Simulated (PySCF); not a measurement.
An unknown is described by computed data only.

Elements present: C, Ge, H and Si. Monoisotopic mass: 211.9132 u.

| Item | Value |
| --- | --- |
| Triplet | lowest triplet excitation (Tamm–Dancoff): 5.60 eV [TDA PBE0/def2-SVPD] |
| 1H NMR | chemical shifts (computed TMS as zero) by class: 3.49 (6 H), 0.50 (6 H) ppm [GIAO B3LYP/pcSseg-1 (pcSseg-2 on Ge)] |
| Dipole | 1.42 D [PBE0/def2-SVPD] |
| NMR, other nuclei | isotropic shieldings of nuclei other than C and H, by class: 359 (1 Si), 1625 (2 Ge) ppm [GIAO B3LYP/pcSseg-1 (pcSseg-2 on Ge)] |
| 13C NMR | chemical shifts (computed TMS as zero) by class: -0.8 (2 C) ppm [GIAO B3LYP/pcSseg-1 (pcSseg-2 on Ge)] |
| XPS | Si2p3/2 106.0, C1s 290.1 (×2), Si1s 1845.7 eV [ΔSCF SCAN, pcX-2 on the ionised atom, pcseg-1 elsewhere, spin-free X2C, 2p3/2 from a spin–orbit splitting computed afterwards within the 2p shell] |
| UV, first state | lowest singlet excitation: 6.45 eV (192 nm, f = 0.122) [TDDFT PBE0/def2-SVPD] |
| Rotational structure | rotational constants A, B, C: 1.804, 0.748, 0.646 GHz [PBE0-D3(BJ)/def2-SVP] |
| Polarisability | 124.2 au [PBE0/def2-SVPD] |

Electronic properties: PySCF, gas phase, density fitting. Levels stand in brackets. Isolated species at its PBE0-D3(BJ)/def2-SVP geometry, gas phase. The calculation (core ionisation apart) is non-relativistic and has no spin–orbit coupling, an omission that weighs most on germanium. Each NMR value is the plain mean over a class of atoms that symmetry, rotation or inversion makes alike.

Problem. Which formula fits the mass and the elements?

Solution. C2H12Ge2Si (calculated 211.9132). No other formula that holds each of these elements comes within 0.0003 u with a fitting electron parity and a possible valence count.

Problem. Give a SMILES that accounts for the data.

Solution. 2 carbons fall into 1 class: carbon bonded to Si and 3 H (-0.8 ppm, 2 C). Hydrogen classes from least to most shielded: 6 H on 2 like atoms (germanium bonded to Si and 3 H) (3.49 ppm), 6 H on 2 like atoms (carbon bonded to Si and 3 H) (0.50 ppm). The other shieldings belong to: 359 ppm, silicon bonded to 2 C and 2 Ge; 1625 ppm, germanium bonded to Si and 3 H. The core levels belong to: Si2p3/2 106.0 eV, silicon bonded to 2 C and 2 Ge; C1s 290.1 eV, carbon bonded to Si and 3 H; Si1s 1845.7 eV, silicon bonded to 2 C and 2 Ge. No core level of Ge was computed. By its constants the optimised geometry is an asymmetric top. Structure: Si(GeH3)2Me2, `C[Si](C)([GeH3])[GeH3]`. Computed isomers that give other values at the same levels: `C[CH2][GeH2][GeH2][SiH3]` (core binding energies: Si2p3/2 106.4, C1s 290.2, C1s 290.7, Si1s 1846.1 eV); `CC[SiH2][GeH2][GeH3]` (core binding energies: Si2p3/2 106.2, C1s 290.2, C1s 290.7, Si1s 1845.9 eV); `[SiH3][CH2][GeH2][CH2][GeH3]` (core binding energies: Si2p3/2 106.5, C1s 289.9, C1s 289.9, Si1s 1846.3 eV). The assignments are read from this structure; whether some other isomer fits the data as well wasn't checked. NMR values of atoms bound to Ge lack the spin–orbit term that these neighbours bring.

Timing: 7 timed runs behind this (inputs of 17 atoms) took 33 s to 2.4 min of wall time each (median 52 s), on one thread of Arm Neoverse V1 or Intel Xeon 6975P-C (where recorded). Of these: B3LYP/pcSseg-1 Ge:pcSseg-2 NMR shielding, 45 s; TDDFT PBE0/def2-SVPD, 81 s; PBE0-D3(BJ)/def2-SVP geometry optimisation, 2.4 min. The times give a sense of scale, and aren't a controlled comparison. Some hosts were shared with other jobs, which can slow a run.
